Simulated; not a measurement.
All-electron atom: Os+ in [Xe] 4f14 5d4 6s1 7s2 (not the ground configuration).

Calculated with a radial shooting solver on a logarithmic mesh with Libxc functionals: Dirac Kohn-Sham, PBEsol, spin-unpolarised, spherical densities, finite nucleus; open shells fill j = l - 1/2 first; Fermi nuclear charge, rms radius 5.4126 fm.

Energy parts (hartree):
| part | energy |
|---|---|
| total | -17272.2985 |
| kinetic | 19594.6846 |
| electron-nucleus | -43213.9771 |
| Hartree | 6681.9620 |
| exchange-correlation | -334.9679 |

Orbitals (lengths in bohr, moments of r in powers of bohr; <r^-3> diverges for s and p1/2; r(90%) holds 90 % of the orbital's charge):
orbital,occ.,eigenvalue (hartree),r(90%),<r^-3>,small-component weight
1s1/2,2,-2709.590,0.0324,-,8.25e-02
2s1/2,2,-472.3051,0.116,-,1.88e-02
2p1/2,2,-452.3801,0.102,-,1.89e-02
2p3/2,4,-396.1439,0.113,17910,1.69e-02
3s1/2,2,-110.5465,0.285,-,6.22e-03
3p1/2,2,-101.6030,0.276,-,6.17e-03
3p3/2,4,-89.34083,0.297,4095,5.61e-03
3d3/2,4,-74.30482,0.270,711.2,5.50e-03
3d5/2,6,-71.64751,0.276,599.0,5.34e-03
4s1/2,2,-23.98168,0.620,-,2.07e-03
4p1/2,2,-20.22501,0.634,-,1.98e-03
4p3/2,4,-17.34132,0.682,964.0,1.77e-03
4d3/2,4,-11.16463,0.723,148.1,1.57e-03
4d5/2,6,-10.63042,0.739,122.0,1.51e-03
4f5/2,6,-2.80944,0.900,23.64,1.12e-03
4f7/2,8,-2.70617,0.914,22.50,1.10e-03
5s1/2,2,-4.19135,1.43,-,4.93e-04
5p1/2,2,-3.02291,1.58,-,4.16e-04
5p3/2,4,-2.56167,1.72,152.1,3.57e-04
5d3/2,4,-1.00088,2.36,13.79,2.04e-04
5d5/2,0,-0.95235,2.43,11.16,1.93e-04
6s1/2,1,-0.78397,3.54,-,9.26e-05
7s1/2,2,-0.24294,7.73,-,2.16e-05

The highest occupied level is 7s1/2 at -6.611 eV. The configuration is held as typed, so some empty levels lie below it. Summed over all electrons, <r^2> = 108.3 bohr^2, which gives a Langevin (diamagnetic) susceptibility term of -85.7 x 10^-6 cm^3/mol.

Timing: the run behind this took 0.23 s of wall time on one thread (processor not recorded).
